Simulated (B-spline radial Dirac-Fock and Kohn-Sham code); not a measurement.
**Po 5s: cross section and angular parameters**

System: the free polonium atom, configuration 1s2 2s2 2p6 3s2 3p6 3d10 4s2 4p6 4d10 4f14 5s2 5p6 5d10 6s2 6p4; threshold 177.0 eV (tabulated edge). These are calculated numbers from an atomic code on a B-spline grid; the model is Dirac-Hartree-Slater photoionisation with a Latter tail; cross sections with all multipoles, angular parameters from the dipole term and its interference with E2.

The run's input, task.json:

```json
{"items": [{
  "Z": 84,
  "q": 0,
  "cfg": [[1, 0, 2], [2, 0, 2], [2, 1, 6], [3, 0, 2], [3, 1, 6], [3, 2, 10], [4, 0, 2], [4, 1, 6], [4, 2, 10], [4, 3, 14], [5, 0, 2], [5, 1, 6], [5, 2, 10], [6, 0, 2], [6, 1, 4]],
  "A": 209,
  "rrms": 5.5628,
  "do": "xps",
  "hv": [52.1, 54.6, 60.6, 73.0, 80, 200, 291.0, 300, 318.0, 369.0, 415.0, 486.0, 600, 647.0, 700.0, 791.0, 1000, 1130.0, 1360.0, 1400.0, 2170.0, 2240.0, 2450.0, 2460.0, 3690.0, 4000, 4260.0, 6180.0, 9251.7, 12000],
  "edges": {"K": 93105.0, "L1": 16939.0, "L2": 16244.0, "L3": 13814.0, "M1": 4149.0, "M2": 3854.0, "M3": 3302.0, "M4": 2798.0, "M5": 2683.0, "N1": 995.0, "N2": 851.0, "N3": 705.0, "N4": 500.0, "N5": 473.0, "N6": 184.0, "N7": 184.0, "O1": 177.0, "O2": 132.0, "O3": 104.0}
}]}
```

Launch: `python xray2_run.py task.json out`

For linearly polarised light dσ/dΩ = σ/(4π) [1 + β P₂(cos θ) + (δ + γ cos²θ) sin θ cos φ], with θ from the polarisation vector and φ the angle between the beam and the projection of the electron momentum on the plane normal to the polarisation.

```tsv
hν (eV)	σ (kb)	β	γ
200	59.8	0.540	-0.145
291	52.0	1.241	0.160
300	51.1	1.274	0.181
318	49.2	1.332	0.220
369	44.2	1.448	0.304
415	40.0	1.518	0.361
486	34.4	1.590	0.422
600	27.4	1.663	0.484
647	25.1	1.684	0.502
700	22.8	1.703	0.519
791	19.4	1.728	0.538
1000	14.0	1.764	0.551
1130	11.8	1.781	0.549
1360	9.07	1.803	0.538
1400	8.69	1.807	0.535
2170	4.42	1.844	0.440
2240	4.20	1.847	0.430
2450	3.64	1.853	0.399
2460	3.61	1.853	0.398
3690	1.85	1.876	0.225
4000	1.61	1.880	0.186
4260	1.44	1.882	0.154
6180	?	?	?
9251.7	0.354	1.908	-0.166
12000	0.214	1.913	-0.180
```

**Question.** Give the values at 6180 eV.

**Answer.** σ = 0.746 kb, β = 1.896, γ = -0.028. For an s subshell δ is negligible.
